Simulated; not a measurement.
Species: Cm32+. Configuration: [Kr] 4d10 4f14 5s2 5p2 (the NIST ground configuration). Calculated with a radial shooting solver on a logarithmic mesh with Libxc functionals: scalar-relativistic Kohn-Sham, r2SCAN, spin-polarised, spherical densities, finite nucleus; open shells are filled with parallel spins first (spin-orbit coupling, left out, can overturn this in heavy ions); meta-GGA in the generalised Kohn-Sham scheme; Fermi nuclear charge, rms radius 5.8153 fm.

Radial electron density D(r) = 4 pi r^2 rho(r):

r (bohr),D(r) (e/bohr),spin D(r)
0.0006788,16.86,-0.000204
0.0007715,19.92,-0.000229
0.0008839,23.71,-0.000254
0.001005,27.84,-0.000270
0.001151,32.89,-0.000274
0.001308,38.32,-0.000256
0.001487,44.45,-0.000201
0.001703,51.76,-0.0000766
0.001936,59.39,0.000136
0.002218,68.26,0.000522
0.002521,77.22,0.00111
0.002888,87.26,0.00211
0.003283,96.96,0.00355
0.003731,106.6,0.00572
0.004274,116.4,0.00917
0.004858,124.8,0.0140
0.005566,132.2,0.0214
0.006326,137.3,0.0313
0.007247,140.2,0.0463
0.008237,140.5,0.0657
0.009362,138.5,0.0919
0.01073,134.3,0.128
0.01219,129.4,0.172
0.01397,124.7,0.230
0.01587,122.5,0.292
0.01819,124.3,0.363
0.02067,131.0,0.428
0.02349,142.6,0.479
0.02691,158.5,0.503
0.03059,173.9,0.481
0.03505,186.3,0.403
0.03983,190.5,0.280
0.04563,185.3,0.129
0.05186,173.1,0.0183
0.05895,159.1,0.00206
0.06753,149.9,0.141
0.07676,151.6,0.414
0.08794,163.9,0.746
0.09995,177.9,0.928
0.1145,183.8,0.821
0.1301,174.0,0.449
0.1479,151.6,0.0532
0.1695,126.4,0.00505
0.1926,114.1,0.517
0.2207,117.4,1.38
0.2508,127.2,1.83
0.2873,129.8,1.41
0.3266,117.0,0.464
0.3712,92.22,-0.0668
0.4252,63.15,0.740
0.4833,41.09,2.63
0.5537,25.43,4.54
0.6293,15.88,5.01
0.721,8.802,3.94
0.8195,4.261,2.32
0.9314,1.635,1.01
1.067,0.4341,0.298
1.213,0.08927,0.0660
1.389,0.01115,0.00881
1.579,0.001029,0.000858

D(r) has 4 maxima, at r = 0.00785, 0.0398, 0.113, 0.276 bohr, and minima at 0.0161, 0.0709, 0.199 bohr, inside which lie 1.83, 10.82, 30.33 electrons.

The calculation behind this needed 0.26 s on one thread (processor not recorded).
